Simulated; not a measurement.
Isoelectronic series with 50 electrons, each ion in its NIST ground configuration. Calculated with a radial shooting solver on a logarithmic mesh with Libxc functionals: scalar-relativistic Kohn-Sham, PBEsol, spin-polarised, spherical densities, point nucleus; open shells are filled with parallel spins first (spin-orbit coupling, left out, can overturn this in heavy ions). Total energies (hartree) and orbital eigenvalues (eV) (* marks an orbital that is empty in some or all of the ions):

ion	configuration	E (hartree)	4f down*	4f up	4d down	4d up	4p down
Hf22+	[Kr] 4d10 4f4	-14877.4554	-600.5892	-606.8638	-798.1557	-803.9825	-977.0600
Ir27+	[Kr] 4d10 4f4	-17484.9820	-870.4391	-877.7160	-1100.670	-1107.198	-1313.846
Pb32+	[Kr] 4d10 4f4	-20348.3951	-1184.170	-1192.435	-1447.881	-1455.087	-1699.321
Fr37+	[Kr] 4d10 4f4	-23483.1281	-1541.339	-1550.580	-1839.755	-1847.628	-2134.171
U42+	[Kr] 4d10 4f4	-26908.2660	-1941.700	-1951.908	-2276.421	-2284.955	-2619.342
Bk47+	[Kr] 4d10 4f4	-30647.8548	-2385.118	-2396.285	-2758.103	-2767.298	-3155.978
No52+	[Kr] 4d10 4f4	-34732.9750	-2871.523	-2883.645	-3285.096	-3294.953	-3745.397

Cost: 7 timed runs behind this needed 0.31 to 0.33 s of wall time each (median 0.32 s), on one thread (processor not recorded).
